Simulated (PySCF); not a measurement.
B(Cl)(H)(iPr), C₃H₈BCl, SMILES CC(C)BCl (B3LYP/def2-SVP optimised geometry):

```
13

B      0.519     1.207     0.000
Cl     2.283     1.207     0.000
H     -0.001     2.295     0.000
C     -0.336    -0.106    -0.058
C     -1.599    -0.003     0.823
C      0.404    -1.434     0.143
H     -0.690    -0.065    -1.117
H     -2.283    -0.848     0.638
H     -1.337    -0.026     1.895
H     -2.156     0.929     0.639
H      1.276    -1.523    -0.523
H     -0.258    -2.295    -0.049
H      0.774    -1.528     1.177
```

Level of theory: B3LYP/def2-TZVP in PySCF 2.14.0.

Q: What are the frontier orbital energies and the dipole moment?

A: HOMO-2 -9.33 eV, HOMO-1 -9.08 eV, HOMO -7.97 eV, LUMO -1.45 eV, LUMO+1 0.75 eV; dipole moment 1.32 D.

On the same geometry PBE/def2-TZVP in PySCF gives HOMO-2 -8.22 eV, HOMO-1 -7.91 eV, HOMO -6.83 eV, LUMO -2.23 eV, LUMO+1 0.31 eV; dipole moment 1.28 D.

Meta-Löwdin charges at B3LYP/def2-TZVP: B1 0.10, Cl2 -0.08, H3 0.01, C4 -0.16, C5 -0.31, C6 -0.32, H7 0.12, H8 0.11, H9 0.10, H10 0.11, H11 0.11, H12 0.10, H13 0.10.
